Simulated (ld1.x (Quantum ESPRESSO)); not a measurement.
**Transferability test, ultrasoft potential for nobelium (No)**

```
Element                 : No (Z = 102)
Generator               : ld1.x (Quantum ESPRESSO) 7.5
Type                    : ultrasoft
Functional              : PBE
Relativity              : non-relativistic
Frozen core             : [Xe] 4f14 5d10 5f13
Valence charge          : 11
Reference configuration : 6s2 6p6 6d1.5 7s1.5 7p0
Partial waves           : 6s (bound): rcut 2.35, rcutus 2.80 bohr; 7s (bound): rcut 2.35, rcutus 2.80 bohr; 6p (bound): rcut 2.15, rcutus 2.45 bohr; 7p (bound, empty): rcut 2.15, rcutus 2.45 bohr; 6d (bound): rcut 2.30, rcutus 3.15 bohr; 6d channel at 1.1 Ry: rcut 2.30, rcutus 3.15 bohr
Local potential         : all-electron potential smoothed inside 1.95 bohr (lloc = -2)
Core correction         : Bessel-smoothed model core, default radius (core density twice the valence density)
Augmentation charge     : PSQ, inside the norm-conserving radii
```

Energies are relative to the spin-unpolarised reference configuration 6s2 6p6 6d1.5 7s1.5 7p0; without spin polarisation the order of configurations can differ from experiment. Not all tests gave a result: test run stopped at test 4 of 7 (negative rho).

Its overlap operator is not positive definite in a basis up to 400 Ry (lowest eigenvalue d -0.74), so the file is unfit for use: the generalised eigenproblem breaks down once the basis is large enough, and its test numbers describe a broken file.

| valence configuration | charge | ΔE all-electron (eV) | error AE − PS (meV) |
| --- | --- | --- | --- |
| 6s2 6p6 6d1 7s2 7p0 | 0 | -0.288 | -7.0 |
| 6s2 6p6 6d1 7s1 7p0 | +1 | 5.805 | -1.4 |
| 6s2 6p6 6d1 7s0 7p0 | +2 | 16.971 | -0.5 |

The ghost test of this file was not conclusive.

Time and hardware: the calculation behind this took 1.3 s (wall time) on one thread (processor not recorded).
